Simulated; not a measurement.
The same path of C$_{2}$H$_{6}$BNa (10 atoms, charge 0, multiplicity 1) was run twice with different band settings. Lost on the way: C3–H9. Made: B2–H9, C3–Na4.

All numbers below come from an electronic-structure code, RKS r2SCAN-D4/def2-SVP.

Relaxed end points:

```xyz
10
Properties=species:S:1:pos:R:3
C -0.367 1.207 -0.545
B -0.326 -0.345 -0.267
C 0.846 -0.871 0.646
Na -2.229 -1.891 -1.031
H 0.620 1.713 -0.509
H -0.955 1.607 0.311
H -0.910 1.535 -1.445
H 1.106 -1.937 0.557
H 0.442 -0.755 1.676
H 1.774 -0.264 0.606
```

```xyz
10
Properties=species:S:1:pos:R:3
C -0.319 1.357 -0.278
B -0.230 -0.101 0.353
C 0.915 -1.029 0.263
Na -0.922 -2.262 -0.688
H 0.588 1.636 -0.841
H -0.448 2.107 0.525
H -1.189 1.500 -0.946
H 0.998 -1.941 0.885
H -1.269 -0.516 0.922
H 1.875 -0.751 -0.195
```

Common settings: movable images 5; climbing image yes; spring 5.0 eV/Å²; start path through a guess of the saddle point; force threshold 0.05 eV/Å; iteration limit 60; end points relaxed.

| run | optimiser | largest step |
| --- | --- | --- |
| 1 | quadratic models (default) | default |
| 2 | fire | 0.5 Å |

(1) What does each run give, and how far can it be trusted?

Answers

(1) Run 1: converged after 19 iterations, highest image 0.867 eV above the first end. Neighbouring images differ by up to 1.5 eV, so the band resolves the path poorly. A vibrational analysis at the climbing image gives one clearly imaginary mode, 1196i cm⁻¹: a first-order saddle point.
Run 2: converged after 41 iterations, highest image 0.890 eV above the first end. The order of the stationary point at the top wasn't checked.
The orbitals stay closed-shell, which can raise the energy where a bond breaks towards radicals; this wasn't checked here.

Wall time of the runs: r2SCAN-D4/def2-SVP relaxation (2 runs, 10 atoms), 47 to 65 s each; r2SCAN-D4/def2-SVP vibrational analysis, 91 s; r2SCAN-D4/def2-SVP path search (2 runs, 10 atoms), 4.3 to 9 min each. They ran on 2 threads of Arm Neoverse V2. Launch command: `dft run input.yaml --threads 2 --pin off --max-ram 3072MiB --backend cpu --events-out ev --progress --plain --runs-dir out`. The times give a sense of scale, and aren't a controlled comparison. The hosts were shared with other jobs. The program was a development build.
